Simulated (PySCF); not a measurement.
Spectrum to structure. Method used: TDDFT CAM-B3LYP/def2-SVPD, vertical, gas phase, core orbitals frozen in the response (PySCF 2.14.0, density-fitted response routines). Geometries: GFN2-xTB, one conformer each.

| state | E (eV) | f |
| --- | --- | --- |
| S1 | 5.16 | 0.0003 |
| S2 | 5.36 | 0.315 |
| S3 | 5.79 | 0.0014 |
| S4 | 6.89 | 0.0008 |
| S5 | 7.27 | 0.736 |
| S6 | 7.58 | 0.087 |
| S7 | 7.61 | 0.018 |
| S8 | 7.75 | 0.017 |

Triplets computed (Tamm–Dancoff): 3.37, 4.83, 5.25 eV.

Orbital energies (eV): HOMO-3 -11.18, HOMO-2 -10.62, HOMO-1 -9.19, HOMO -8.32, LUMO -0.09, LUMO+1 1.25, LUMO+2 1.32.

Question: Which structure fits?
A. `C/C=C/C[SiH2]SC`
B. `CC(C)(C)CF`
C. `C(#CC=C)[SiH2]C`

Answer: C. Its S1, at 5.16 eV, is the lowest among the candidates; the nearest of the others has S1 at 5.55 eV. S1 is HOMO-1→LUMO (92%). Löwdin shares by element: HOMO carbon 87% or more; LUMO carbon 76% or more (atoms not listed hold the other 24%). At the same level the other candidates give, for their lowest levels:
- `CC(C)(C)CF`: 8.78 eV (f 0.060); 8.98 eV (f 0.095); 9.21 eV (f 0.053); 9.39 eV (f 0.012); 9.40 eV (f 0.014); T1 8.58 eV; HOMO -10.39, LUMO 1.25 eV
- `C/C=C/C[SiH2]SC`: 5.55 eV (f 0.003); 6.15 eV (f 0.023); 6.45 eV (f 0.176); 6.67 eV (f 0.027); 6.73 eV (f 0.231); T1 4.28 eV; HOMO -7.97, LUMO 0.97 eV

Run times: 3 timed runs behind this (TDDFT CAM-B3LYP/def2-SVPD; inputs of 14 to 19 atoms) took 33 s to 2.6 min of wall time each, on one thread of Intel Xeon at 2.5 GHz (where recorded). Some hosts were shared, so the times are rough.
